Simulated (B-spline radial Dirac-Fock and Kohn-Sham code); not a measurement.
# Am⁷⁴⁺: eigenvalues, ΔSCF and the reference

System: Am⁷⁴⁺ in the configuration 1s2 2s2 2p6 3s2 3p6 3d3.

The density-functional columns are spherical, spin-unpolarised Dirac-Kohn-Sham results without Breit or QED terms: −ε is minus the orbital energy of the initial state and ΔSCF the difference of two total energies. The reference in the last column comes from multi-electron Dirac-Fock with separately optimised hole states, Breit and Lamb-shift corrections added in first order. All numbers are from a radial atomic solver, in eV; a selection of levels is shown. For the 1s level of heavy atoms much of the gap between ΔSCF and the reference is the Breit and QED part, -825.7 eV here; for other levels the error of the functional can be larger.

| level | LDA −ε | LDA ΔSCF | Dirac-Fock |
| --- | --- | --- | --- |
| K | 131126.5 | 131999.3 | 131170.6 |
| L1 | 29609.9 | 29820.6 | 29821.6 |
| L2 | 28879.6 | 29143.3 | 29012.0 |
| L3 | 24335.9 | 24547.2 | 24511.1 |
| M1 | 11370.7 | 11457.5 | 11480.3 |
| M2 | 11077.0 | 11170.3 | 11143.1 |
| M3 | 9894.7 | 9977.2 | 9971.2 |
| M4,5 | 9340.5 | 9435.4 | 9426.8 |

Values without a named source are computed, but for edge energies of neutral atoms, which are taken from tables.
